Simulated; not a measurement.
`[F][GaH][CH2]S` and `[F][AlH][CH2]S` differ in one element.

PBE0-D4/def2-TZVP geometries, multiplicity 1. Each molecule was computed in one conformer, which needn't be the lowest.

Scalar relativity is left out up to krypton.

```json
{"property": "LUMO energy (ωB97M-V/def2-TZVPP) / eV", "`[F][GaH][CH2]S`": "0.82"}
{"property": "LUMO energy (PBE0/def2-TZVPP) / eV", "`[F][GaH][CH2]S`": "-0.86"}
{"property": "HOMO energy (PBE/def2-TZVPP) / eV", "`[F][GaH][CH2]S`": "-5.97"}
{"property": "zero-point energy (PBE0-D4/def2-TZVP) / kJ/mol", "`[F][GaH][CH2]S`": "118.6"}
{"property": "LUMO energy (PBE/def2-TZVPP) / eV", "`[F][GaH][CH2]S`": "-1.63"}
{"property": "HOMO–LUMO gap (ωB97M-V/def2-TZVPP) / eV", "`[F][GaH][CH2]S`": "10.09"}
```

Q: What does the change do to each property? (Estimate.)

A: the program gave:
| property | `[F][AlH][CH2]S` | shift |
| --- | --- | --- |
| LUMO energy (ωB97M-V/def2-TZVPP) / eV | 0.52 | -0.30 |
| LUMO energy (PBE0/def2-TZVPP) / eV | -1.05 | -0.19 |
| HOMO energy (PBE/def2-TZVPP) / eV | -5.63 | 0.34 |
| zero-point energy (PBE0-D4/def2-TZVP) / kJ/mol | 118.8 | 0.2 |
| LUMO energy (PBE/def2-TZVPP) / eV | -1.83 | -0.20 |
| HOMO–LUMO gap (ωB97M-V/def2-TZVPP) / eV | 9.64 | -0.45 |

With PBE0 the HOMO rises by 0.25 eV and the LUMO falls by 0.19 eV, so the gap narrows by about 0.44 eV. PBE moves the HOMO by 0.34 eV and ωB97M-V by 0.15 eV.

Positive LUMOs are unbound, so they and the gaps depend on the basis.

Wall times of runs on species here (8 atoms): PBE0-D4/def2-TZVPP single point (2 runs), 2.5 to 3.7 s each; B97M-V/def2-TZVPP single point (2 runs), 8.5 to 12 s each; wB97M-V/def2-TZVPP single point (2 runs), 12 to 14 s each; PBE0-D4/def2-TZVP relaxation (2 runs), 22 to 67 s each; PBE0-D4/def2-TZVP vibrational analysis (2 runs), 93 s to 2 min each. They ran on 2 to 4 threads of Arm Neoverse V1. The hosts were shared, and the program was a development build.
